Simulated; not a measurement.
Spin polarisation of the 6d7 shell in neutral meitnerium. Start: [Rn] 5f14 6d(up 3.5, down 3.5) 7s2; electrons of 6d are moved from spin down to spin up, other shells keep equal spins. Calculated with a radial shooting solver on a logarithmic mesh with Libxc functionals: scalar-relativistic Kohn-Sham, r2SCAN, spin-polarised, spherical densities, finite nucleus; meta-GGA in the generalised Kohn-Sham scheme; Fermi nuclear charge, rms radius of each element as measured or else 0.836 A^(1/3) + 0.57 fm.

moment (Bohr magnetons) = 0: E - E(0) (eV) 0.000; e(6d up) (eV) -6.056; e(6d down) (eV) -6.056; 7s down minus up (eV) 0.000; 5f down minus up (eV) 0.000; 6p down minus up (eV) 0.000
moment (Bohr magnetons) = 0.75: E - E(0) (eV) -0.101; e(6d up) (eV) -6.316; e(6d down) (eV) -5.777; 7s down minus up (eV) 0.389; 5f down minus up (eV) 0.088; 6p down minus up (eV) 0.438
moment (Bohr magnetons) = 1.5: E - E(0) (eV) -0.404; e(6d up) (eV) -6.559; e(6d down) (eV) -5.482; 7s down minus up (eV) 0.777; 5f down minus up (eV) 0.176; 6p down minus up (eV) 0.875
moment (Bohr magnetons) = 2.25: E - E(0) (eV) -0.909; e(6d up) (eV) -6.784; e(6d down) (eV) -5.168; 7s down minus up (eV) 1.162; 5f down minus up (eV) 0.264; 6p down minus up (eV) 1.312
moment (Bohr magnetons) = 3: E - E(0) (eV) -1.615; e(6d up) (eV) -6.989; e(6d down) (eV) -4.836; 7s down minus up (eV) 1.542; 5f down minus up (eV) 0.353; 6p down minus up (eV) 1.748

At moment 3 the spin-polarisation energy is -1.615 eV and the 6d exchange splitting 2.153 eV, that is 0.718 eV per Bohr magneton; E = -I m^2/4 would give I = 0.718 eV.

Timing: 5 timed runs behind this took 0.34 to 0.35 s of wall time each (median 0.34 s), on one thread (processor not recorded).
